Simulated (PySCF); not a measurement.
Cartesian coordinates in Å; atom numbers follow the order of the lines, from 1:
```xyz
16

C    -2.863    0.431   -0.297
N    -1.964    0.342    0.573
C    -0.652    0.036    0.346
C    -0.217   -1.163   -0.064
C     1.244   -1.492   -0.153
O     2.045   -0.531   -0.834
C     1.996    0.764   -0.488
O     2.736    1.545   -1.034
Si    0.666    1.325    0.788
H    -3.865    0.673    0.027
H    -2.699    0.297   -1.368
H    -0.908   -1.962   -0.294
H     1.664   -1.647    0.852
H     1.388   -2.410   -0.726
H     0.263    2.696    0.511
H     1.156    1.104    2.151
```

All values are calculated (PySCF 2.14): NMR shieldings at PBE0/pcSseg-1/GIAO, GFN2-xTB geometry. One conformer, non-relativistic, gas phase, rapidly exchanging positions averaged.

Shifts are taken against calculated references (same method and geometry level): ¹³C (186.93 ppm) vs TMS.

**Question.** Do the ¹³C shifts follow the atomic charges (in e)? Tabulate both.

**Answer.** 
| atoms | hybridisation | δ (ppm) | σ para (ppm) | Hirshfeld | IAO | Mulliken | ESP-fitted |
| --- | --- | --- | --- | --- | --- | --- | --- |
| C7 | sp2 | 186.2 | -252 | +0.11 | +0.28 | +0.23 | +0.54 |
| C3 | sp2 | 162.7 | -237 | -0.05 | -0.16 | -0.20 | +0.15 |
| C1 | sp2 | 148.1 | -216 | +0.02 | -0.12 | +0.02 | +0.16 |
| C4 | sp2 | 117.8 | -187 | -0.07 | -0.22 | -0.15 | -0.28 |
| C5 | sp3 | 66.8 | -127 | +0.01 | -0.08 | +0.07 | -0.02 |

Correlation coefficients of δ with charge over these carbons: Hirshfeld +0.39, IAO +0.49, Mulliken +0.13, ESP-fitted +0.71; with the paramagnetic shielding -1.00. Among the 4 sp2 carbons alone: Hirshfeld +0.80, IAO +0.83, Mulliken +0.66, ESP-fitted +0.97. With so few points, grouped by hybridisation, these coefficients are fragile. Charge is one influence among several: hybridisation and low-lying excitations act through the paramagnetic term.

Shifts are as computed. Against solution values, carbons near 30 ppm lie about +3 ppm off and those near 130 ppm about +5 ppm. Of 1309 compounds with measured shifts, 239 miss one by over three times the rms of a fit or turn the order of signals round; such compounds aren't used in these exercises.

The PBE0/pcSseg-1 NMR shielding run behind this (16 atoms in its input) took 30 s (wall time) on one thread of Arm Neoverse V2, with a peak memory of 0.9 GiB. The host was shared, so the time is rough.
